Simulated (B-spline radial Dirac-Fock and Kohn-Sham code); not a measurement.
**Hs: photoemission with 200 eV photons**

System: atomic hassium, [Rn] 5f14 6d6 7s2 (predicted ground configuration).

Input of the calculation (task.json; shells as n, l, electrons):

```json
{"items": [{
  "Z": 108,
  "q": 0,
  "cfg": [[1, 0, 2], [2, 0, 2], [2, 1, 6], [3, 0, 2], [3, 1, 6], [3, 2, 10], [4, 0, 2], [4, 1, 6], [4, 2, 10], [4, 3, 14], [5, 0, 2], [5, 1, 6], [5, 2, 10], [5, 3, 14], [6, 0, 2], [6, 1, 6], [6, 2, 6], [7, 0, 2]],
  "A": 269,
  "rrms": 5.9666,
  "do": ["binding", "quiet", "photo", "scan"],
  "hv": [21.22, 40.81, 60, 80, 100, 150, 200, 300, 400, 600, 800, 1000, 1253.6, 1486.9, 2000, 2984.4, 4000, 5414.7, 6000, 8047.8, 9251.7, 12000, 15000, 17479.3, 22162.9, 30000, 40000, 59318.2, 80000, 100000, 150000, 200000]
}]}
```

Run with: `python xray_run.py task.json out`

Model: the independent-particle Dirac-Slater model, thresholds from Dirac-Fock. Program: a radial atomic solver. The asymmetry parameter β is from the dipole term alone. Kinetic energies are from the vacuum level. Open shells are spread statistically over j, without multiplet splitting.

The last column is dσ/dΩ = σ/(4π) · [1 + β P₂(cos θ)] at θ = 90° from the polarisation vector of linearly polarised light.

```
subshell  electrons  binding (eV)  kinetic (eV)  σ (kb)      β  dσ/dΩ (kb/sr)
   5f5/2          6         51.07         148.9    2450   0.77            120
   5f7/2          8         46.67         153.3    2620   0.90            114
      6s          2         115.8         84.25    83.1  -0.67           8.82
   6p1/2          2         79.21         120.8     211   1.57           3.59
   6p3/2          4         47.90         152.1     133  -0.30           12.2
   6d3/2        2.4          9.09         190.9    25.0   1.56          0.435
   6d5/2        3.6          7.35         192.6    30.3   0.81           1.43
      7s          2          9.26         190.7    9.15  -0.63          0.959
```

Branching ratios of the spin-orbit partners (statistical value in brackets): 5f 1.07 (1.33), 6p 0.63 (2.00), 6d 1.21 (1.50).
